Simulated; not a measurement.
H3BN, SMILES `[BH-]N` (charge -1, multiplicity 3).

Z-matrix (Å, degrees):
```
N
H 1 1.0150
H 1 1.0150 2 109.63
B 1 1.4717 2 118.90 3 141.53
H 4 1.2165 1 130.53 2 -69.00
```
Charge -1, spin multiplicity 3.

**Question.** Give the CASSCF energy, the corrected energy and the weight of the reference for frozen-core fic-MRCISD+Q@CASSCF(2e,2o)/aug-cc-pVTZ // PBE0-D3(BJ)/def2-TZVPD.

**Answer.** 
```yaml
CASSCF energy: -80.8160 Ha
corrected_energy: -81.1473 Ha
weight_of_the_reference: 0.911
```
